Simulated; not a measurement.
Program: an electronic-structure code.

Input:

```yaml
crystal:
  lattice:
    - [5.973961, 0.0, 0.0]
    - [0.0, 5.973961, 0.0]
    - [0.0, 0.0, 5.973961]
  atoms:
    - { symbol: O, position: [0.7633251, 0.38343216, 0.54106953] }
    - { symbol: H, position: [0.87648125, 0.46557885, 0.46130757] }
    - { symbol: H, position: [0.68060925, 0.48015884, 0.6375952] }
    - { symbol: O, position: [0.64842831, 1.01690961, 0.94370025] }
    - { symbol: H, position: [0.49581988, 1.07105986, 0.90368267] }
    - { symbol: H, position: [0.61539449, 0.98859864, 1.10112379] }
    - { symbol: O, position: [0.47878443, 0.61179518, 0.12285931] }
    - { symbol: H, position: [0.39040269, 0.49103957, 0.17972777] }
    - { symbol: H, position: [0.6146712, 0.54043481, 0.1489167] }
    - { symbol: O, position: [0.1407276, 0.26467682, 0.09789563] }
    - { symbol: H, position: [0.16971435, 0.1403817, 0.0079641] }
    - { symbol: H, position: [0.05235681, 0.16469418, 0.18980454] }
    - { symbol: Li, position: [-0.12223106, 0.09836628, 0.69096013] }
    - { symbol: Cl, position: [0.96376543, 0.81038456, 0.40804297] }
basis:
  ecutwfc: 420.0
kpoints:
  mp_grid: { grid: [1, 1, 1] }
hamiltonian:
  xc: pbe
  dispersion: d3bj
scf:
  occupations: { method: fermi_dirac, width: 0.02 }
  lower_state_search: "off"
  max_iter: 86
md:
  timestep: 0.75
  n_steps: 25
  ensemble: nvt_langevin
  initial_velocities: maxwell_boltzmann
  seed: 527758
  friction: 0.01
```

Run as:

```bash
$ dft run input.yaml --threads 1 --pin off --max-ram 3072MiB --backend cpu --events-out ev --progress --plain --runs-dir out
```

Task: Does this input run?

Result: The input was rejected before any iteration.

```
Error: invalid value for `md.temperature`: is required — the nvt_* ensembles, npt_langevin and the maxwell_boltzmann velocity draw need a target temperature in K
```

The PBE-D3(BJ) dynamics run behind this (14 atoms in its input) lasted 0.02 s of wall time on one thread of AMD EPYC 9R45 (Zen 5). The host was shared with other jobs. The program was a development build.
